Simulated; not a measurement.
# Telling isomers of BH3SeSi apart by their spectra

These gas-phase data were calculated for one isomer of BH3SeSi at PBE0-D3(BJ)/pcseg-1 (harmonic, unscaled wavenumbers; equilibrium rotational constants with average atomic masses):

* rotational constants: 15.04, 3.932, 3.239 GHz
* all wavenumbers above 1500 cm⁻¹: 2758, 2275, 2259

Candidates:

(1) `[BH3-][Si+]=[Se]`, a singlet
(2) `[SiH3]B=[Se]`, a singlet
(3) `B1[SiH2][Se]1`, a singlet

**Question.** Assign the data to one candidate and say why.

**Answer.** Candidate (3). The band at 2758 cm⁻¹ lies where the B–H stretch is expected; (2) has no mode between 2350 and 2900 cm⁻¹. The band at 2275 cm⁻¹ lies where the Si–H stretch is expected; (1) has no mode between 2000 and 2380 cm⁻¹.

The same quantities for all candidates:

|  | rotational constants (GHz) | wavenumbers above 1500 cm⁻¹ | E above the lowest, PBE0-D3(BJ)/pcseg-1 (kcal/mol) |
| --- | --- | --- | --- |
| (1) | 118.6, 2.085, 2.085 | 2593, 2593, 2481 | 9.0 |
| (2) | 84.31, 1.549, 1.549 | 2262, 2262, 2252 | 0.0 |
| (3) | 15.04, 3.932, 3.239 | 2758, 2275, 2259 | 0.4 |

Harmonic stretches to hydrogen usually lie a few per cent above observed fundamentals. Programs: an electronic-structure code.

Run times: 6 timed runs behind this (inputs of 6 atoms) needed 3.9 to 30 s of wall time each (median 18 s), on 2 threads of Arm Neoverse V2. Launch command: `dft run input.yaml --threads 2 --pin off --max-ram 4350MiB --events-out events.jsonl --progress --plain --runs-dir runs`. The hosts were shared with other jobs. The program was a development build.
